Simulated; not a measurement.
The same path of C2H4BIn (8 atoms, charge 0, multiplicity 1) was run 3 times with different band settings. Lost on the way: B1–H5. Made: C2–H5.

All numbers below come from RKS B3LYP-D4/def2-mTZVP.

Relaxed end points:

```xyz
8
Properties=species:S:1:pos:R:3
B -0.387 0.983 -0.340
C 0.650 -0.075 0.174
C 1.322 -1.015 0.572
In -1.385 -1.758 0.113
H -0.593 1.845 0.474
H -0.124 1.372 -1.448
H 2.028 -1.731 0.923
H -1.511 0.380 -0.467
```

```xyz
8
Properties=species:S:1:pos:R:3
B -0.740 0.852 -0.543
C 0.419 0.439 0.355
C 0.721 -0.876 0.530
In -0.523 -2.484 -0.572
H 1.010 1.203 0.869
H -1.373 -0.009 -1.105
H 1.561 -1.103 1.197
H -1.076 1.979 -0.731
```

Common settings: movable images 7; climbing image yes; start path through a guess of the saddle point; force threshold 0.03 eV/Å; iteration limit 60; end points relaxed.

| run | spring | optimiser |
| --- | --- | --- |
| 1 | 5.0 eV/Å² | quadratic models (default) |
| 2 | 5.0 eV/Å² | lbfgs |
| 3 | 50.0 eV/Å² | quadratic models (default) |

(1) What does each run give, and how far can it be trusted?

Results:

(1) Run 1: converged after 25 iterations, highest image 0.871 eV above the first end. A vibrational analysis at the climbing image gives one clearly imaginary mode, 635i cm⁻¹: a first-order saddle point.
Run 2: not converged after 60 iterations, highest image 0.978 eV above the first end. The band didn't meet its force threshold, so its energies are provisional: the largest band force was still 0.17 eV/Å, and over the last iterations the top stayed at 0.98 eV.
Run 3: converged after 39 iterations, highest image 0.871 eV above the first end. Another band between the same ends (7 images) ends at a top of the same energy, where a vibrational analysis finds 1 clearly imaginary mode.
The orbitals stay closed-shell, which can raise the energy where a bond breaks towards radicals; this wasn't checked here.

Timing: 6 timed runs behind this (1 unconverged or failed) lasted 10 s to 7.6 min of wall time each (median 2 min), on 2 threads of AMD EPYC 9R45 (Zen 5). Of these: B3LYP-D4/def2-mTZVP relaxation (2 runs, 8 atoms), 10 to 29 s each; B3LYP-D4/def2-mTZVP vibrational analysis, 42 s; B3LYP-D4/def2-mTZVP path search (2 runs, 8 atoms), 3.3 to 5.1 min each. The times give a sense of scale, and aren't a controlled comparison. The hosts were shared, so the times are rough. The program was a development build.
